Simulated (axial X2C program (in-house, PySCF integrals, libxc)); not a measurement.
## Spin–orbit effects down a group: molecules with H, MP2

Computed with an in-house all-electron X2C program for linear molecules (integrals from PySCF), spin-free (one-electron X2C) or two-component (2c: spin–orbit coupling with atomic mean-field Coulomb and Gaunt terms, which also bring small scalar terms), in Dyall basis sets with cores contracted in-house; open shells are unrestricted.

Basis sets: Ag dyall-cv3z, Au dyall-cv3z, Cu dyall-cv3z, H dyall-v3z, Rg dyall-cv3z. Frozen shells (counts by l): CuH Cu 3s2p, H none, 12 electrons correlated; AgH Ag 4s3p1d, H none, 12 electrons correlated; AuH Au 5s4p2d1f, H none, 12 electrons correlated; RgH Rg 6s5p3d2f, H none, 12 electrons correlated. Where the outer core of a metal is frozen, bonds come out longer and ionisation energies lower.

| molecule | spin-free state | Re (Å) | ωe (cm⁻¹) | De (eV) | 2c state | Re 2c (Å) | ωe 2c (cm⁻¹) | De 2c (eV) |
| --- | --- | --- | --- | --- | --- | --- | --- | --- |
| CuH | M_S = 0, Λ = 0 | 1.420 | 2130.1 | 2.80 | Ω = 0 | 1.420 | 2127.9 | 2.80 |
| AgH | M_S = 0, Λ = 0 | 1.590 | 1870.0 | 2.19 | Ω = 0 | 1.590 | 1868.7 | 2.19 |
| AuH | M_S = 0, Λ = 0 | 1.503 | 2428.1 | 3.00 | Ω = 0 | 1.502 | 2434.0 | 3.03 |
| RgH | M_S = 0, Λ = 0 | 1.507 | 2853.7 | 3.62 | Ω = 0 | 1.507 | 2833.3 | 2.85 |

Each entry is the lowest single determinant of a limited PBE0 search at one distance. De goes to single-determinant-based atoms at the same level (for ions the charge split of lowest energy) and is withheld (n/a) where an atom does not fit its ground term or J level. Main or longest-lived isotopes.

Run times: 8 timed runs behind this (inputs of 2 atoms) needed 1.9 to 7.8 s of wall time each (median 3.6 s), on one thread of various Arm Neoverse and Intel Xeon processors. The hosts were shared with other jobs.
